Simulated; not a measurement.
Neutral fermium, 100 electrons, occupied as [Rn] 5f12 7s2. All-electron calculation, scalar-relativistic Kohn-Sham, HCTH/407, spin-polarised, spherical densities, finite nucleus; open shells are filled with parallel spins first (spin-orbit coupling, left out, can overturn this in heavy ions); Fermi nuclear charge, rms radius 5.89 fm (estimated from 0.836 A^(1/3) + 0.57 fm). Program: a radial shooting solver on a logarithmic mesh with Libxc functionals.

Radial electron density D(r) = 4 pi r^2 rho(r):

```
   r/bohr * D(r) (the largest magnitude, 201, reaches the edge; | marks zero)
 0.001546 |              *
 0.002146 |                    *
 0.002955 |                           *
 0.004102 |                                  *
 0.005649 |                                       *
 0.007842 |                                        *
   0.0108 |                                     *
  0.01487 |                                  *
  0.02065 |                                      *
  0.02843 |                                                 *
  0.03947 |                                                      *
  0.05436 |                                              *
  0.07485 |                                            *
   0.1039 |                                                     *
   0.1431 |                                          *
   0.1986 |                                   *
   0.2736 |                                       *
   0.3767 |                      *
    0.523 |             *
   0.7202 |           *
   0.9998 |      *
    1.377 |   *
    1.911 | *
    2.632 *
    3.625 *
    5.032 *
    6.929 *
    9.619 *
    13.25 *
```

D(r) has 5 maxima, at r = 0.00718, 0.0373, 0.106, 0.255, 0.562 bohr, and minima at 0.0151, 0.0659, 0.183, 0.536 bohr, inside which lie 1.82, 10.69, 30.19, 64.19 electrons.

The calculation behind this took 0.4 s of wall time on one thread (processor not recorded).
